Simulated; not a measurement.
Values are calculated unless marked as measured or tabulated.
All-electron atom: Ca2+ in [Ar]. Level of theory: scalar-relativistic Kohn-Sham, PBEsol, spin-polarised, spherical densities, finite nucleus; Fermi nuclear charge, rms radius 3.4776 fm (a radial shooting solver on a logarithmic mesh with Libxc functionals).

Local quantities along the radius. ELF = 1/(1 + alpha^2) is the electron localisation function; alpha = (tau - tau_W)/tau_unif compares the Pauli kinetic energy density with that of the uniform gas (summed over spins). tau is taken from the large components.

| r (bohr) | ELF | alpha |
|---|---|---|
| 0.005994 | 1.000 | 0.01507 |
| 0.007681 | 1.000 | 0.01640 |
| 0.009843 | 1.000 | 0.01837 |
| 0.01271 | 1.000 | 0.02144 |
| 0.01629 | 0.999 | 0.02605 |
| 0.02088 | 0.999 | 0.03353 |
| 0.02676 | 0.998 | 0.04637 |
| 0.03429 | 0.995 | 0.07023 |
| 0.04429 | 0.986 | 0.1211 |
| 0.05675 | 0.948 | 0.2332 |
| 0.07273 | 0.799 | 0.5010 |
| 0.0932 | 0.466 | 1.071 |
| 0.1194 | 0.263 | 1.675 |
| 0.153 | 0.338 | 1.400 |
| 0.1977 | 0.630 | 0.7668 |
| 0.2533 | 0.816 | 0.4752 |
| 0.3246 | 0.851 | 0.4193 |
| 0.416 | 0.695 | 0.6623 |
| 0.5331 | 0.195 | 2.032 |
| 0.6832 | 0.151 | 2.371 |
| 0.8825 | 0.687 | 0.6747 |
| 1.131 | 0.881 | 0.3680 |
| 1.449 | 0.864 | 0.3962 |
| 1.857 | 0.721 | 0.6225 |
| 2.38 | 0.352 | 1.358 |
| 3.05 | 0.053 | 4.209 |
| 3.939 | 0.002 | 21.30 |
| 5.048 | 0.000 | 180.9 |

On this mesh the ELF has minima near r = 0.12, 0.61 bohr, which separate the shells, and maxima near 0.32 (0.85), 1.3 (0.89).

Run time: the run behind this took 0.16 s on one thread (processor not recorded).
